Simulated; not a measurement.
Reactions of C$_{3}$H$_{5}$FO, SMILES `FCC1CO1`.

Program: an electronic-structure code. Geometries: PBE0-D4/def2-TZVP. ΔE: electronic, gas phase. CCSD(T)/CBS is the MP2 limit (def2-TZVPP, def2-QZVPP) plus CCSD(T) − MP2 in def2-TZVPP, frozen cores. This one scheme is used for every species, atoms too. Double bonds are as drawn, so ΔE can hold a change between cis and trans. Functionals use def2-TZVPP. No spin–orbit coupling; open shells (•) take unrestricted orbitals. Spin–orbit coupling would lower the free atoms: a little for C, F, O. Each species was taken in one conformer, which may not be the lowest.

```csv
reaction,ωB97X-V (kJ/mol),MP2/CBS(def2) (kJ/mol),CCSD(T)/CBS(def2) (kJ/mol)
`FCC1CO1` + silanol → `[SiH3]OC1CO1` + fluoromethane,25,34,30
`FCC1CO1` → `C1CO1` + `[CH]F`,388,409,382
`FCC1CO1` → `C=CC(O)F`,-70,-81,-87
`FCC1CO1` → `C/C(F)=C\O`,-49,-57,-62
`FCC1CO1` → 3 C• + F• + 5 H• + O•,4010,4094,3993
`FCC1CO1` + H₂ → `CC1CO1` + H–F,-100,-120,-113
`FCC1CO1` + H₂O → `OCF` + `C1CO1`,22,36,32
`FCC1CO1` → `CC1(F)CO1`,-48,-46,-45
`FCC1CO1` → `CO/C=C/F`,8,8,-1
`FCC1CO1` + H₂O → `OCC1CO1` + H–F,-1,-10,-6
```

Largest T1 diagnostic: 0.018, for `[CH]F`.

Wall-clock times of runs on species here (2 to 11 atoms): CCSD(T)/def2-QZVPP single point (5 runs), 0.15 to 16 s each on 2 threads; CCSD(T)/def2-TZVPP single point (16 runs), 0.1 s to 2.6 min each on 2 to 4 threads. They ran on various Arm Neoverse and Intel Xeon processors (where recorded). Some hosts were shared, so the times are rough. The program was a development build.
